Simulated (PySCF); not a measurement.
Th⁶⁸⁺ (thorium, charge +68) across methods

[Ar] 3d4, high-spin 5D determinant. Computed with PySCF 2.14 in an uncontracted even-tempered set (17 s from 21 bohr⁻², ratio 2.5; 13 p from 28 bohr⁻², ratio 2.5; 7 d from 28 bohr⁻², ratio 2.5; 4 f from 100 bohr⁻², ratio 2.7; 3 g from 150 bohr⁻², ratio 2.7), with the spin-free X2C one-electron Hamiltonian (Gaussian nucleus).

```json
{"method": "UHF", "E (hartree)": "-21461.98851", "mean ε 3p α (eV)": "-8875.2", "mean ε 3p β (eV)": "-8807.8", "mean ε 3d α (eV)": "-8096.9", "Σ⟨r²⟩ (bohr²)": "0.3106", "⟨S²⟩": "6.000"}
{"method": "TPSSh", "E (hartree)": "-21465.24", "mean ε 3p α (eV)": "-8776.2", "mean ε 3p β (eV)": "-8741.4", "mean ε 3d α (eV)": "-8012.7", "Σ⟨r²⟩ (bohr²)": "0.3107", "⟨S²⟩": "6.000"}
{"method": "PBE", "E (hartree)": "-21465.51", "mean ε 3p α (eV)": "-8761.6", "mean ε 3p β (eV)": "-8731.8", "mean ε 3d α (eV)": "-8003.4", "Σ⟨r²⟩ (bohr²)": "0.3107", "⟨S²⟩": "6.000"}
{"method": "TPSS", "E (hartree)": "-21465.47", "mean ε 3p α (eV)": "-8765.0", "mean ε 3p β (eV)": "-8733.7", "mean ε 3d α (eV)": "-8003.2", "Σ⟨r²⟩ (bohr²)": "0.3107", "⟨S²⟩": "6.000"}
{"method": "LDA", "E (hartree)": "-21449.56", "mean ε 3p α (eV)": "-8758.6", "mean ε 3p β (eV)": "-8729.0", "mean ε 3d α (eV)": "-8001.5", "Σ⟨r²⟩ (bohr²)": "0.3108", "⟨S²⟩": "6.000"}
{"method": "PBE0", "E (hartree)": "-21464.91", "mean ε 3p α (eV)": "-8790.5", "mean ε 3p β (eV)": "-8751.5", "mean ε 3d α (eV)": "-8027.2", "Σ⟨r²⟩ (bohr²)": "0.3107", "⟨S²⟩": "6.000"}
{"method": "r2SCAN", "E (hartree)": "-21465.24", "mean ε 3p α (eV)": "-8776.8", "mean ε 3p β (eV)": "-8739.0", "mean ε 3d α (eV)": "-8012.1", "Σ⟨r²⟩ (bohr²)": "0.3106", "⟨S²⟩": "6.000"}
```

Spin-orbit coupling is strong in this species (close to jj coupling), so the high-spin LS determinant is a model state, not a physical level.
